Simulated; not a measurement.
A set of 12 reactions (ligand exchange), with CCSD(T)/CBS values in kJ/mol:

| reaction | ΔE |
| --- | --- |
| `[F][Zn][CH2][SeH]` + CH₃SH → `C[S][Zn][F]` + `C[SeH]` | -88.8 |
| `CO[Si](Cl)(Cl)N(C)C` + HCl → `CO[Si](Cl)(Cl)Cl` + `CNC` | -20.0 |
| `N[SiH2][SiH2][SeH]` + `N[Si](O)(F)F` → `N[SiH2]O[Si](N)(F)F` + `[SiH3][SeH]` | -126.9 |
| `C[CH2][AlH][O][SiH3]` + H₂Te → `C[CH2][AlH][TeH]` + `O[SiH3]` | 34.0 |
| `[NH2][Sc]([NH2])[OH]` + `CNC` → `C[N](C)[Sc]([NH2])[NH2]` + H₂O | 72.6 |
| `CB(N)S` + H–F → `NB(F)S` + CH₄ | -124.2 |
| `CBO[SiH2][SiH3]` + CH₃OH → `CO[SiH2][SiH3]` + `CBO` | -9.5 |
| `O[Si](O)(O)Cl` + H–F → `O[Si](O)(F)Cl` + H₂O | -36.1 |
| `B[Si](B)(C)[SiH3]` + `CC(O)F` → `BOC(C)F` + `B[SiH](C)[SiH3]` | -116.6 |
| `O[SiH2][SiH2][SiH2]Cl` + `S[SiH2]Cl` → `O[SiH2]S[SiH2]Cl` + `[SiH3][SiH2]Cl` | -80.3 |
| `C=C(Cl)[SiH2][SiH3]` + HCl → `[SiH3][SiH2]Cl` + `C=CCl` | -86.0 |
| `[NH2][GeH2][Cl]` + `N[SiH2]S` → `N[SiH2][S][GeH2][NH2]` + HCl | 17.6 |

Computed with an electronic-structure code on PBE0-D4/def2-TZVP structures; ΔE is electronic, products minus reactants. CBS: MP2 limit from def2 TZ/QZ plus the TZ coupled-cluster correction, frozen cores. This one scheme is used for every species. Functionals use def2-TZVPP. B3LYP here is the variant with VWN-RPA as its local correlation; programs differ in this. def2 core potentials past Kr. For Ge, Sc, Se, Te outer-core shells are correlated without core-valence functions, which leaves a few kJ/mol of doubt a bond. Scalar relativity is left out up to krypton. Each species was taken in one conformer, which may not be the lowest. Close contacts that the SMILES don't draw, and that count in the energies: H···B 1.31 Å in `B[Si](B)(C)[SiH3]`.

Question: Give the mean, mean absolute and largest difference (level minus CCSD(T)/CBS, kJ/mol) for: PBE-D4, r2SCAN-D4, ωB97M-V, PBE, r2SCAN, B3LYP, HF/def2-TZVPP, SCS-MP2/def2-TZVPP, CCSD/def2-TZVPP, HF/def2-QZVPP, MP2/def2-QZVPP, SCS-MP2/def2-QZVPP, HF/CBS(def2), CCSD/CBS(def2). (An estimate is asked.)

Answer: the program gave:
```tsv
level	mean	mean absolute	largest
PBE-D4	6.5	10.6	57.0
r2SCAN-D4	1.7	6.0	31.4
ωB97M-V	0.1	4.2	-9.2
PBE	5.7	12.1	51.7
r2SCAN	1.4	7.1	30.4
B3LYP	-2.2	10.7	-24.3
HF/def2-TZVPP	-15.6	27.5	-143.7
SCS-MP2/def2-TZVPP	-1.9	5.6	-20.3
CCSD/def2-TZVPP	-0.9	5.9	-27.2
HF/def2-QZVPP	-15.9	28.4	-144.6
MP2/def2-QZVPP	0.0	3.7	16.0
SCS-MP2/def2-QZVPP	-2.6	5.1	-18.3
HF/CBS(def2)	-15.9	28.5	-144.8
CCSD/CBS(def2)	-1.9	4.1	-21.4
```

The largest T1 diagnostic in the set is 0.015, for `C[S][Zn][F]` (customary mark 0.02).

CCSD(T)/CBS is a level of theory with its own doubt, and the functionals carry their triple-zeta basis error, so these figures describe this set and don't rank the functionals.

Wall-clock times of runs on species here (2 to 17 atoms): PBE-D4/def2-TZVPP single point (42 runs), 0.2 to 15 s each on 2 to 4 threads, plus one NVIDIA H100 GPU for 4 of the runs; B97M-V/def2-TZVPP single point (32 runs), 0.45 to 19 s each on 2 to 4 threads, plus one NVIDIA H100 GPU for 2 of the runs; MP2/def2-QZVPP single point (30 runs), 4.3 to 53 s each on 2 to 4 threads, plus one NVIDIA H100 GPU for 5 of the runs; PBE0-D4/def2-TZVP vibrational analysis (31 runs), 0.8 s to 4.5 min each on 2 to 4 threads, plus one NVIDIA H100 GPU for one of the runs. They ran on various AMD EPYC, Arm Neoverse and Intel Xeon processors (where recorded). Some hosts and some GPUs were shared, and the program was a development build.
